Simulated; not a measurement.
`C[CH](O)[GaH2]` + NH₃ → `[NH2][GaH2]` + `CCO`  (ligand exchange at a Ga–C bond)

Computed with an electronic-structure code on PBE0-D4/def2-TZVP structures; ΔE is electronic, products minus reactants. CCSD(T)/CBS is the MP2 limit (def2-TZVPP, def2-QZVPP) plus CCSD(T) − MP2 in def2-TZVPP, frozen cores. This one scheme is used for every species. Functionals use def2-TZVPP. For Ga outer-core shells are correlated without core-valence functions, which leaves a few kJ/mol of doubt a bond. Scalar relativity is left out up to krypton. One conformer a species, not always the lowest. Close contacts that the SMILES don't draw, and that count in the energies: Ga···O 2.32 Å in `C[CH](O)[GaH2]`.

`C[CH](O)[GaH2]`:

Cartesian coordinates in Å:
```
C -0.131 -0.909 1.072
C 0.102 -0.468 -0.344
O 1.351 0.303 -0.485
Ga -0.714 1.143 -1.134
H -1.042 -1.510 1.131
H 0.698 -1.521 1.448
H -0.264 -0.056 1.747
H 0.219 -1.322 -1.011
H 1.556 0.695 0.370
H -0.980 2.309 -0.111
H -0.796 1.335 -2.684
```

NH₃:

Z-matrix (Å, degrees):
```
N
H 1 1.013
H 1 1.013 2 107.1
H 1 1.013 2 107.1 3 -114.5
```

`[NH2][GaH2]`:

Cartesian coordinates in Å:
```
N -0.507 -0.645 -0.485
Ga 0.458 0.582 0.438
H -0.167 -1.558 -0.734
H -1.447 -0.493 -0.809
H 1.903 0.167 0.858
H -0.239 1.947 0.733
```

`CCO`:

```xyz
9

C     0.767    0.405   -0.286
C    -0.283   -0.593    0.153
O    -1.329    0.002    0.893
H     1.583   -0.097   -0.812
H     1.181    0.931    0.576
H     0.343    1.148   -0.969
H     0.158   -1.338    0.818
H    -0.680   -1.133   -0.719
H    -1.740    0.676    0.345
```

```json
{"level": "PBE0", "ΔE (kJ/mol)": "-85.8"}
{"level": "HF/def2-QZVPP", "ΔE (kJ/mol)": "-112.4"}
```

(1) What does CCSD(T)/CBS give? (Best estimate.)

Largest T1 diagnostic among the species: 0.014.

Results:

(1) The program gave: -82.9 kJ/mol. The listed levels differ from it by -2.9, -29.5 kJ/mol.

In def2-TZVPP, CCSD(T) changes the Hartree–Fock value by +27.1 kJ/mol (the triples alone add +4.2 kJ/mol) and MP2 changes it by +26.2 kJ/mol. Leaving LDA and LC-ωPBE aside and taking each functional with its dispersion term where it has one, the values, not all of them listed here, spread over 18.9 kJ/mol, from BHLYP-D4 to revPBE-D4. LDA lies +3.0 kJ/mol from PBE without D4. The D4 term adds +6.6 kJ/mol with B3LYP and +3.6 kJ/mol with PBE0; it sums over pairs of atoms, weighted by their polarisabilities, and B3LYP, whose exchange is more repulsive, gets the larger term.

B3LYP here is the variant with VWN-RPA as its local correlation; programs differ in this.

CCSD(T)/CBS has its own doubt, a few kJ/mol and more with outer-core shells, so smaller differences from it don't rank the levels.

Wall times of runs on species here (4 to 11 atoms): LC-wPBE/def2-TZVPP single point (3 runs), 0.45 to 4.1 s each on 2 to 4 threads; PBE0-D4/def2-TZVPP single point (4 runs), 0.45 to 4.1 s each on 2 to 4 threads; BHLYP-D4/def2-TZVPP single point (4 runs), 0.45 to 5 s each on 2 to 4 threads; CCSD(T)/def2-TZVPP single point (4 runs), 1.6 to 30 s each on 2 to 4 threads, plus one NVIDIA H100 GPU for one of the runs; MP2/def2-QZVPP single point (2 runs), 8.5 to 15 s each on 2 threads, plus one NVIDIA H100 GPU for one of the runs; PBE0-D4/def2-TZVP vibrational analysis (4 runs), 7.5 to 75 s each on 2 to 4 threads, plus one NVIDIA H100 GPU for one of the runs. They ran on AMD EPYC 7R13 or AMD EPYC 9R45 (where recorded). Some hosts and some GPUs were shared with other jobs. The program was a development build.
